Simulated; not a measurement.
Eu4+, 59 electrons, occupied as [Xe] 4f4 5d1 (not the ground configuration). Calculated with a radial shooting solver on a logarithmic mesh with Libxc functionals: Dirac Kohn-Sham, B86b exchange with PBE correlation, spin-unpolarised, spherical densities, finite nucleus; open shells are shared between the two j in proportion to 2j + 1; Fermi nuclear charge, rms radius 5.1115 fm.

Radial electron density D(r) = 4 pi r^2 rho(r):

```
   r/bohr * D(r) (the largest magnitude, 111, reaches the edge; | marks zero)
 0.003565 |            *
 0.004793 |                   *
 0.006496 |                          *
 0.008733 |                                  *
  0.01184 |                                        *
  0.01591 |                                          *
  0.02139 |                                       *
    0.029 |                                     *
  0.03898 |                                        *
  0.05283 |                                                 *
  0.07103 |                                                      *
   0.0955 |                                               *
   0.1294 |                                        *
    0.174 |                                               *
   0.2358 |                                          *
   0.3171 |                       *
   0.4263 |                    *
   0.5777 |                     *
   0.7768 |            *
    1.053 |      *
    1.415 |    *
    1.903 | *
    2.579 *
    3.467 *
    4.699 *
```

D(r) has 4 maxima, at r = 0.0155, 0.0688, 0.192, 0.525 bohr, and minima at 0.0299, 0.126, 0.378 bohr, inside which lie 2.01, 11.20, 29.15 electrons.

The calculation behind this took 0.16 s on one thread of AMD EPYC 7R43. The host was shared with other jobs, which can slow a run.
